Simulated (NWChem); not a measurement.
|  | SMILES | formula | geometry optimised at |
|---|---|---|---|
| A | N[Si]Cl | SiNH2Cl, singlet | PBE0/def2-SVP |
| B | [SeH]F | HSeF | B3LYP/6-31G* (spherical d) |
| C | [F][Be][O][SiH3] | BeSiH3OF | PBE-D3(BJ)/def2-SVP |
| D | [OH2]->[CuH] | CuH3O | PBE0/def2-SVP |

Problem. Rank by dipole moment, lowest first, as NWChem gives it at B3LYP/pcseg-2. Flexible species stand in one conformer each, which need not be the lowest.

Solution. C (1.30 D), B (2.03 D), A (2.78 D), D (5.86 D)
